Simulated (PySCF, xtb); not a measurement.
B(F)(Me)2(NH3) (C2H9BFN), SMILES CB(C)F.N (of its parts, which are bonded in the computed structure), neutral, multiplicity 1.

Harmonic wavenumbers (cm⁻¹) from GFN2-xTB run with xtb at its own minimum, in rising order: 80, 136, 149, 241, 244, 297, 355, 361, 522, 676, 677, 708, 820, 853, 858, 953, 1109, 1112, 1197, 1398, 1406, 1475, 1490, 1511, 1516, 1524, 1530, 3009, 3012, 3017, 3022, 3052, 3056, 3415, 3429, 3455.

Question: What does PBE-D3(BJ)/def2-SVP in PySCF 2.14.0 give at its own minimum? (Estimate from the structure and the level; the computed values follow.)

Answer: 156, 184, 201, 245, 250, 308, 356, 368, 507, 678, 679, 757, 764, 815, 824, 952, 1108, 1148, 1215, 1276, 1276, 1385, 1399, 1401, 1411, 1558, 1567, 2941, 2945, 3019, 3021, 3042, 3046, 3363, 3484, 3504. Paired by order, the mean absolute difference is 41 cm⁻¹ and the zero-point energies are 73.9 and 73.1 kcal/mol.
